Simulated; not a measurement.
Results of a calculation; reference values are marked as such.
Neutral radium inside a hard spherical wall (all orbitals vanish at R), configuration held at [Rn] 7s2 and not refilled when levels cross. Code: a radial shooting solver on a logarithmic mesh with Libxc functionals. Model: scalar-relativistic Kohn-Sham, LDA (Slater exchange, VWN5 correlation), spin-polarised, spherical densities, point nucleus. Eigenvalues in eV for spin up, with the zero of energy where the potential of the charges vanishes at infinity; a dash marks a level that is unbound or too diffuse for the functional's potential to be trusted. A positive occupied level is held by the wall or, in an anion where self-interaction has pushed it up, behind a barrier. The pressure on the wall is -dE/dV.

R (bohr),E (hartree),kinetic (hartree),e(5d),e(6s),e(6p),e(7s),"e(6d, empty)","e(7p, empty)",pressure (GPa)
free,-24961.5657,28873.697,-69.262,-35.194,-16.706,-3.419,-1.432,-1.056,0
15,-24961.5656,28873.698,-69.256,-35.188,-16.701,-3.415,-1.425,-1.023,0.000485
8,-24961.5350,28873.895,-68.295,-34.261,-15.818,-2.480,-0.492,0.976,0.976
7,-24961.4923,28874.109,-67.570,-33.576,-15.181,-1.537,0.284,2.690,3.09
4,-24960.0425,28880.285,-57.727,-25.308,-7.130,18.847,12.666,32.534,281
2.5,-24947.3841,28925.556,-25.431,6.975,33.324,127.98,72.944,163.55,9470
1.5,-24837.5138,29264.970,98.373,231.49,305.32,689.63,399.84,778.00,346000

Run times: 7 timed runs behind this took 0.35 to 0.4 s of wall time each (median 0.37 s), on one thread (processor not recorded).
